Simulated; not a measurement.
Frontier orbitals of CH7Al2N (`[CH3][Al]([NH2])[AlH2]`).

```xyz
11

C    -1.522   -1.011   -0.657
Al   -0.098    0.104    0.093
N    -0.578    1.431    1.174
Al    2.458   -0.125   -0.319
H    -1.491   -1.009   -1.751
H    -2.519   -0.682   -0.350
H    -1.406   -2.056   -0.347
H    -1.523    1.663    1.435
H     0.067    2.062    1.622
H     3.093   -1.163   -1.356
H     3.519    0.786    0.456
```

Charge 0, multiplicity 1. The geometry is a stationary point of PBE0-D4/def2-TZVP. It is one conformer, not always the lowest. Basis def2-TZVPP, the Gaussian-basis code of the program.

Orbital energies of one run (eV). Highest occupied ones, from the top: -6.43, -7.18, -7.95, -8.44, -10.55, -10.60, -10.83, -11.72, -12.94, -18.32, -22.41, -72.15, -72.18, -72.35. Empty: -2.38, 0.04, 0.19, 0.26, 1.26, 1.47.

(1) Which functional gave them?
A. B3LYP
B. PBE
C. revPBE
D. ωB97M-V

## Answers

(1) A. HOMO energies: B3LYP -6.43, ωB97M-V -8.53, PBE -5.57, revPBE -5.54 eV.

B3LYP here is the variant with VWN-RPA as its local correlation; programs differ in this.

Wall times of runs on this molecule (11 atoms): PBE0-D4/def2-TZVPP single point, 3.5 s; B97M-V/def2-TZVPP single point, 11 s; wB97M-V/def2-TZVPP single point, 15 s; PBE0-D4/def2-TZVP relaxation, 41 s; PBE0-D4/def2-TZVP vibrational analysis, 2.6 min. They ran on 2 threads of Arm Neoverse V2. The hosts were shared, and the program was a development build.
